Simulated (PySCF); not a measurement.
## What settings do to a single point of [Ra(NH3)]2+

The sound run of [Ra(NH3)]2+ (singlet) uses PySCF 2.14.0, RKS TPSS, Ra CRENBL with ECP78, N def2-SVP, H def2-SVP; non-relativistic Hamiltonian with scalar-relativistic core potentials where named; density fitting; no spin-orbit coupling, grid (50, 194), threshold 1e-8 Eh and 55 cycles, at the relaxed geometry:

```xyz
5

Ra    0.0000    0.0000   -0.2096
N     0.0000    0.0000    2.6482
H     0.9349    0.0000    3.0928
H    -0.4675    0.8096    3.0928
H    -0.4674   -0.8096    3.0928
```

There Ra1 has a Mulliken charge of 1.80 e and the dipole about the centre of mass is 2.74 D. Each run below changes one thing and starts from free metal ions and neutral atoms unless it says otherwise; with 55 cycles, smearing, a level shift and second-order steps follow where DIIS fails, and their cycles count. Energy shifts count from the sound run.

```csv
change,outcome,cycles,energy shift (eV),largest force component (eV/Å),charge on Ra1 (e),dipole about the centre of mass (D)
threshold 1e-05,converged,5,0.0000,0.02,1.80,2.73
all coordinates × 1.05,converged,8,0.18,1.65,1.80,2.63
"grid (30, 86)",converged,8,-0.0257,0.08,1.80,2.74
"start from the bare core Hamiltonian, limit 65 cycles",converged,13,0.0000,0.02,1.80,2.74
```

(1) How does the run with this change end: N2 put 0.8 Å from Ra1, limit 94 cycles?

Unsound on purpose, so not properties of the compound: N2 put 0.8 Å from Ra1, limit 94 cycles.

Forces carry noise of the integration grid, about 0.01 to 0.03 eV/Å.

No frequency check is given that shows the relaxed geometry to be a minimum.

Answers

(1) outcome converged, cycles 13, energy shift (eV) 219.87, largest force component (eV/Å) 793.90, charge on Ra1 (e) 0.87, dipole about the centre of mass (D) 12.97.

Run times: 7 timed runs behind this (inputs of 5 atoms) took 1.3 to 7.9 s of wall time each (median 2.2 s), on 2 threads of Arm Neoverse V1. The hosts were shared with other jobs, which can slow a run.
